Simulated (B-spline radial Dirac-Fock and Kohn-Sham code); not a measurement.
**Compton profile of Md³⁺**

System: Md³⁺, configuration [Rn] 5f11 6d1 (not the ground configuration).

The run's input, task.json:

```json
{"items": [{
  "Z": 101,
  "q": 3,
  "cfg": [[1, 0, 2], [2, 0, 2], [2, 1, 6], [3, 0, 2], [3, 1, 6], [3, 2, 10], [4, 0, 2], [4, 1, 6], [4, 2, 10], [4, 3, 14], [5, 0, 2], [5, 1, 6], [5, 2, 10], [5, 3, 11], [6, 0, 2], [6, 1, 6], [6, 2, 1]],
  "A": 258,
  "rrms": 5.8921,
  "do": ["scatter"],
  "s": [0.0, 0.05, 0.1, 0.15, 0.2, 0.25, 0.3, 0.35, 0.4, 0.45, 0.5, 0.6, 0.7, 0.8, 0.9, 1.0, 1.1, 1.2, 1.4, 1.6, 1.8, 2.0, 2.5, 3.0, 3.5, 4.0, 5.0, 6.0],
  "pz": [0, 0.1, 0.14, 0.19, 0.26, 0.35, 0.48, 0.66, 0.9, 1.2, 1.7, 2.3, 3.2, 4.4, 6.0, 8.2, 11.0, 15.0, 21.0, 29.0, 39.0],
  "hv_scatter": [2000, 8047.8, 10000, 17479.3, 20000, 30000, 50000, 1000000]
}]}
```

Launch: `python xray_run.py task.json out`

Model: the impulse approximation on relativistic Hartree-Fock (Dirac-Fock) wave functions, averaged over the configuration. Program: a radial B-spline solver. pz is in atomic units of momentum; subshell profiles are per electron, for a selection of subshells; open shells are spread over both j values by their weights.

```
  pz  J total  J 2p1/2  J 3p3/2   J 4d5/2   J 6d5/2
   0    9.578   0.0109   0.0337    0.0524     0.390
0.14    9.556   0.0109   0.0337    0.0524     0.390
0.19    9.538   0.0109   0.0337    0.0524     0.390
0.26    9.500   0.0109   0.0337    0.0524     0.390
0.35    9.431   0.0109   0.0337    0.0524     0.389
0.48    9.283   0.0109   0.0337    0.0524     0.383
0.66    8.971   0.0109   0.0337    0.0524     0.360
 0.9    8.384   0.0109   0.0337    0.0524     0.294
 1.2    7.536   0.0109   0.0337    0.0524     0.185
 1.7    6.367   0.0109   0.0337    0.0523    0.0579
 2.3    5.478   0.0109   0.0337    0.0523    0.0119
 3.2    4.360   0.0109   0.0335    0.0518   0.00612
 4.4    3.064   0.0109   0.0330    0.0496   0.00435
   6    2.151   0.0109   0.0316    0.0427   0.00118
 8.2    1.577   0.0109   0.0281    0.0278  0.000452
  11    1.062   0.0108   0.0214    0.0115  0.000349
  15   0.6252   0.0105   0.0116   0.00303  8.88e-05
  21   0.3273  0.00974  0.00342   0.00224  3.53e-05
  29   0.1611  0.00809  0.00150   0.00140  2.55e-05
  39  0.07803  0.00575  0.00138  0.000453  8.74e-06
```

J(0) = 9.578. The 6p3/2 subshell gives the largest part, 15 %.

Mean momentum ⟨p⟩ by subshell (a.u.): 1s1/2 135, 2s1/2 47.9, 2p1/2 61.5, 2p3/2 46.2, 3s1/2 23.2, 3p1/2 27.6, 3p3/2 23.0, 3d3/2 27.6, 3d5/2 26.4, 4s1/2 12.5, 4p1/2 14.1, 4p3/2 12.2, 4d3/2 13.8, 4d5/2 13.3, 4f5/2 14.8, 4f7/2 14.5, 5s1/2 6.49, 5p1/2 7.01, 5p3/2 6.11, 5d3/2 6.31, 5d5/2 6.05, 5f5/2 5.21, 5f7/2 5.06, 6s1/2 2.78, 6p1/2 2.86, 6p3/2 2.34, 6d3/2 1.87, 6d5/2 1.78.

Values without a named source are computed, but for edge energies of neutral atoms, which are taken from tables.
